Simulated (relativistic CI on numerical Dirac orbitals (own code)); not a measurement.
## Electric-dipole lines of Mt81+

Calculated at this level of theory: Dirac-Coulomb-Breit CI, orbitals from a KLI potential per configuration, QED by a radiative potential, unscaled Slater integrals (own radial code, finite nucleus).

Configuration list (outside the closed core [Ne] 3s2): 3p6 3d10, 3p6 3d9 4s, 3p6 3d9 4p, 3p6 3d9 4d, 3p5 3d10 4s, 3p6 3d9 4f, 3p6 3d8 4s2, 3p5 3d10 4p, 3p6 3d8 4s 4p, 3p6 3d8 4s 4d, 3p6 3d9 5s, 3p5 3d10 4d, 3p6 3d8 4p2, 3p5 3d9 4s2, 3p5 3d10 4f, 3p6 3d9 5p. Levels of other configurations are missing.

```csv
λ vac (Å),Lower,Upper,A (s⁻¹),log gf,S velocity/length
1.9608,3p6 3d10 1S_0 [1],3p5 3d10 4d 1P°_1 [69],7.72e+14,0.13,0.98
2.0776,3p6 3d10 1S_0 [1],3p6 3d9 4f 1P°_1 [59],2.25e+15,0.64,0.97
2.2109,3p6 3d10 1S_0 [1],3p6 3d9 4f 1P°_1 [47],1.93e+15,0.63,0.96
2.5527,3p6 3d9 4s 3D_3 [2],3p5 3d9 4s2 3F°_4 [153],1.48e+14,0.11,0.97
6.1431,3p6 3d9 4p 3F°_4 [12],3p6 3d9 5s 3D_3 [80],5.24e+13,0.32,1.00
11.027,3p6 3d9 4p 3P°_2 [4],3p6 3d9 4d 3P_1 [21],3.29e+13,0.26,0.97
11.033,3p6 3d9 4p 3P°_2 [4],3p6 3d9 4d 3D_2 [20],1.80e+13,0.21,0.99
11.067,3p6 3d9 4p 3P°_2 [4],3p6 3d9 4d 3F_3 [19],1.00e+13,0.11,1.02
11.080,3p6 3d9 4p 3F°_3 [5],3p6 3d9 4d 3F_3 [19],1.28e+13,0.22,0.99
11.143,3p6 3d9 4p 3F°_2 [8],3p6 3d9 4d 3G_3 [33],2.24e+13,0.47,1.03
11.154,3p6 3d9 4p 3F°_3 [5],3p6 3d9 4d 3G_4 [18],2.23e+13,0.57,1.03
11.390,3p6 3d9 4s 1D_2 [3],3p5 3d10 4s 1P°_1 [15],2.18e+13,0.10,0.96
11.431,3p6 3d9 4s 3D_3 [2],3p5 3d10 4s 3P°_2 [14],1.31e+13,0.11,0.96
11.803,3p6 3d9 4s 3D_3 [2],3p6 3d9 4p 3D°_3 [13],1.11e+13,0.21,0.98
11.846,3p6 3d9 4s 1D_2 [3],3p6 3d9 4p 3D°_3 [13],8.69e+12,0.11,1.01
11.902,3p6 3d9 4s 3D_2 [7],3p6 3d9 4p 3F°_3 [24],1.95e+13,0.46,1.01
11.907,3p6 3d9 4s 3D_3 [2],3p6 3d9 4p 3F°_4 [12],1.94e+13,0.57,1.02
11.988,3p5 3d10 4s 3P°_2 [14],3p5 3d10 4p 3D_3 [52],1.72e+13,0.42,1.00
11.990,3p6 3d9 4s 1D_2 [3],3p6 3d9 4p 1D°_2 [10],1.08e+13,0.06,0.99
29.359,3p6 3d9 4p 3F°_4 [12],3p6 3d9 4d 3G_5 [26],1.69e+12,0.38,1.06
```

Terms are leading LS components. Brackets give the number of a level in order of energy, since labels repeat. The list gives strong lines, with weight on those to low levels, among the lowest 200 of 465 levels, so that lines to higher ones, which can be the strongest, are missing. Levels whose partners in the same complex of configurations lie outside the list can be far off, and so can their lines. Rates are taken at the computed energies, electric ones in the length gauge. A velocity-to-length ratio far from 1 marks an uncertain rate.

At this charge energies of transitions that change n are usually good to better than 1 %, and those within a shell (Δn = 0) to a few per cent.

LS names give the leading component of a level, which can be under half, so a name can repeat, a term be missing and a line seem to break the LS rules.

Timing: the calculation behind this took 0.65 s on one thread (processor not recorded).
